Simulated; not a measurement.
One change: `N=C(N)[SeH]` becomes `CC(=N)[SeH]`.

PBE0-D4/def2-TZVP geometries, multiplicity 1. Each molecule was computed in one conformer, which needn't be the lowest.

Scalar relativity is left out up to krypton.

| property | `N=C(N)[SeH]` |
| --- | --- |
| HOMO energy (ωB97M-V/def2-TZVPP) / eV | -9.20 |
| size of the dipole moment (B3LYP/def2-TZVPP) / D | 1.51 |
| size of the dipole moment (PBE/def2-TZVPP) / D | 1.42 |
| LUMO energy (PBE0/def2-TZVPP) / eV | -0.43 |
| ideal-gas entropy at 298 K and 1 bar (rigid rotor, harmonic PBE0-D4/def2-TZVP) / J/(mol·K) | 309 |
| HOMO energy (B3LYP/def2-TZVPP) / eV | -6.77 |

Question: Give the same properties after the change, and the shifts. (Estimate.)

Answer: Computed: 
```json
{"property": "HOMO energy (ωB97M-V/def2-TZVPP) / eV", "`CC(=N)[SeH]`": "-9.19", "shift": "0.01"}
{"property": "size of the dipole moment (B3LYP/def2-TZVPP) / D", "`CC(=N)[SeH]`": "1.68", "shift": "0.17"}
{"property": "size of the dipole moment (PBE/def2-TZVPP) / D", "`CC(=N)[SeH]`": "1.58", "shift": "0.16"}
{"property": "LUMO energy (PBE0/def2-TZVPP) / eV", "`CC(=N)[SeH]`": "-0.35", "shift": "0.08"}
{"property": "ideal-gas entropy at 298 K and 1 bar (rigid rotor, harmonic PBE0-D4/def2-TZVP) / J/(mol·K)", "`CC(=N)[SeH]`": "317", "shift": "8"}
{"property": "HOMO energy (B3LYP/def2-TZVPP) / eV", "`CC(=N)[SeH]`": "-6.81", "shift": "-0.04"}
```

The zero-point energy changes by 27.0 kJ/mol with +3 modes. Dipoles are sizes alone; their direction can turn.

B3LYP here is the variant with VWN-RPA as its local correlation; programs differ in this.

Spin–orbit coupling is left out; it splits and shifts lone-pair levels of the heavy atoms by tenths of an eV.

Positive LUMOs are unbound, so they and the gaps depend on the basis.

Wall-clock times of runs on species here (8 to 9 atoms): PBE0-D4/def2-TZVPP single point (2 runs), 2.2 to 4 s each; B97M-V/def2-TZVPP single point (2 runs), 7 to 13 s each; wB97M-V/def2-TZVPP single point (2 runs), 8 to 14 s each; PBE0-D4/def2-TZVP relaxation (2 runs), 16 to 56 s each; PBE0-D4/def2-TZVP vibrational analysis (2 runs), 84 s to 2.5 min each. They ran on 2 to 4 threads of Arm Neoverse V1 or Arm Neoverse V2. The hosts were shared with other jobs. The program was a development build.
